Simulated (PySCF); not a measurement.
Species: C₈H₈OS.
Numbering: `[O:1]=[S@@:2]1[CH2:3][CH2:4][c:5]2[cH:6][cH:7][cH:8][cH:9][c:10]21`

Definitions: NICS(0) = −σiso at the ring centroid; NICS(1) = −σiso and NICS(1)zz = −σzz at ±1 Å along the ring normal z. Level: GIAO PBE0/pcSseg-1 (PySCF, non-relativistic, gas phase) on the GFN2-xTB geometry, one conformer.

Ring bond lengths (Å), with Mayer bond orders in brackets: S2–C3 1.861 (0.86), C3–C4 1.521 (1.02), C4–C5 1.498 (1.04), C5–C10 1.388 (1.31), C10–S2 1.822 (0.89); C5–C6 1.385 (1.44), C6–C7 1.386 (1.44), C7–C8 1.386 (1.44), C8–C9 1.387 (1.44), C9–C10 1.379 (1.43), C10–C5 1.388 (1.31).

Task: Give the NICS values of each ring in ppm.

Result: 
```tsv
ring	type	NICS(0)	NICS(1), two faces	NICS(1)zz, two faces	rms pucker (Å)	centre to ring atoms, mean (Å)
S2–C3–C4–C5–C10	5-membered ring with S; formal bonds 1 aromatic, 4 single	-0.1	-4.4 / 0.0	-1.8 / 1.9	0.17	1.35
C5–C6–C7–C8–C9–C10	6-membered carbocycle; formal bonds all aromatic	-8.8	-10.9 / -11.7	-27.1 / -28.5	0.00	1.39
```

Task: What do they say, and how far can they be read as aromaticity?

Result: 
- S2–C3–C4–C5–C10: mean NICS(1)zz 0.0 ppm, near zero. C3, C4 have four or more neighbours; no verdict on aromaticity is drawn. The two faces differ by 3.7 ppm, so no symmetry operation interchanges them.
- C5–C6–C7–C8–C9–C10: mean NICS(1)zz -27.8 ppm, shielded. For a flat ring without four-coordinate atoms the NICS criterion counts such a value as aromatic, though in fused rings the probe also feels the neighbouring ring.

Task: And the bond-length index? HOMA = 1 − mean of α(R − Ropt)² over the ring bonds, with Krygowski's 1993 parameters (CC: Ropt 1.388 Å, α 257.7 Å⁻²).

Result: 
- C5–C6–C7–C8–C9–C10: HOMA 1.00 = 1 − EN − GEO, with mean bond length 1.385 Å, EN = α(Ropt − mean)² = 0.002 and GEO = α × variance = 0.002. The geometric and the magnetic index point the same way.

Task: What is the mean of the two in-plane components of NICS at the second NICS(1) probe listed for ring C5–C6–C7–C8–C9–C10, 1 Å off the ring?

Result: The isotropic value is a third of the trace: (3 × -11.7 − (-28.5))/2 = -3.3 ppm.

Timing: the PBE0/pcSseg-1 NMR shielding run behind this (18 atoms in its input) needed 44 s of wall time on one thread (processor not recorded).
